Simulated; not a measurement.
A geometry optimisation was started from the structure below. CBr3, start shape: pyramidal, angles summing to 284°.

```xyz
4

C      0.0000     0.0000     0.8213
Br     1.7525     0.0000    -0.2738
Br    -0.8762     1.5177    -0.2738
Br    -0.8762    -1.5177    -0.2738
```
Charge 0, spin multiplicity 2.

The numbers are results of PBE0-D3(BJ)/def2-TZVP, unrestricted as run, not measurements.

After 7 energy evaluations the energy has fallen by 50.9 kcal/mol and the intended bonds are there, in a shape that is pyramidal, angles summing to 353°. The end point (C3v): minimum.

Final distances C1–Br2 1.862 Å, C1–Br3 1.862 Å, C1–Br4 1.862 Å; angles at C1 118, 118, 118°.

At the end point <S²> = 0.76. Bonds are judged by distance (1.2 times the sum of covalent radii, 1.32 for bridging hydrogen, 1.5 where pieces are held stiffly; atoms across a flat four-ring of two O, N, S or halogen bridges, and doubly bridged s-block atoms, are not joined).
